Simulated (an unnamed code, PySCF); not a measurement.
Compounds of Si with 4 ligands, in which F is traded for OH. Quantity: O-Si bond dissociation enthalpy, 298 K, in kcal/mol. Each molecule is optimised on its own at B3LYP-D3(BJ)/def2-TZVP (unnamed code), one conformer each, not searched for the lowest. Frequencies are from the unnamed code or PySCF. Cores are frozen in the correlated levels unless marked. Open shells are spin-unrestricted. No spin-orbit coupling. Non-relativistic. CBS(X,Y): correlation extrapolated as X^-3; Hartree-Fock from the larger set. [CCSD(T)-MP2]/basis is that difference in the basis named. Rows marked 298 K are enthalpies with B3LYP-D3(BJ) harmonic zero-point and thermal terms. The first level has limits of its own.

```
n(OH)                        species (SMILES)  RI-MP2/CBS(cc-pV(T+d)Z,cc-pV(Q+d)Z)+[CCSD(T)-MP2]/cc-pV(T+d)Z (unnamed code)  PBE/def2-TZVPD (unnamed code)  PBE0-D4/def2-TZVPD (unnamed code + dftd4)
-----  --------------------------------------  ----------------------------------------------------------------------  -----------------------  -----------------------------------
1      O[Si](F)(F)F, to F[Si](F)F + [OH] (HO)                                                                   141.8                    131.5                                133.2
2      O[Si](O)(F)F, to O[Si](F)F + [OH] (HO)                                                                       ?                        ?                                    ?
3      O[Si](O)(O)F, to [OH] (HO) + O[Si](O)F                                                                   140.6                    130.0                                132.0
4      O[Si](O)(O)O, to [OH] (HO) + O[Si](O)O                                                                   138.8                    128.1                                130.1
```

Q: Fit a straight line through the known rows at each level by least squares, predict the withheld row (n(OH) = 2), and compare with the run.

A: 
- The known rows have mean n(OH) = 2.66667 and Σ(n(OH) - mean)² = 4.6667.
- RI-MP2/CBS(cc-pV(T+d)Z,cc-pV(Q+d)Z)+[CCSD(T)-MP2]/cc-pV(T+d)Z: mean 140.400, Σ(n(OH) - mean)(y - mean) = -4.400, slope -0.943 kcal/mol a step; the line gives 140.400 + (-0.943)×(2 - 2.66667) = 141.0; the run gives 141.3, +0.3 from the line, whose largest residual on the known rows is 0.5.
- PBE/def2-TZVPD: mean 129.867, Σ(n(OH) - mean)(y - mean) = -5.033, slope -1.078 kcal/mol a step; the line gives 129.867 + (-1.078)×(2 - 2.66667) = 130.6; the run gives 130.8, +0.2 from the line, whose largest residual on the known rows is 0.5.
- PBE0-D4/def2-TZVPD: mean 131.767, Σ(n(OH) - mean)(y - mean) = -4.533, slope -0.971 kcal/mol a step; the line gives 131.767 + (-0.971)×(2 - 2.66667) = 132.4; the run gives 132.7, +0.3 from the line, whose largest residual on the known rows is 0.6.
- PBE minus the first level along the series: -10.3, -10.5, -10.6, -10.7 kcal/mol.
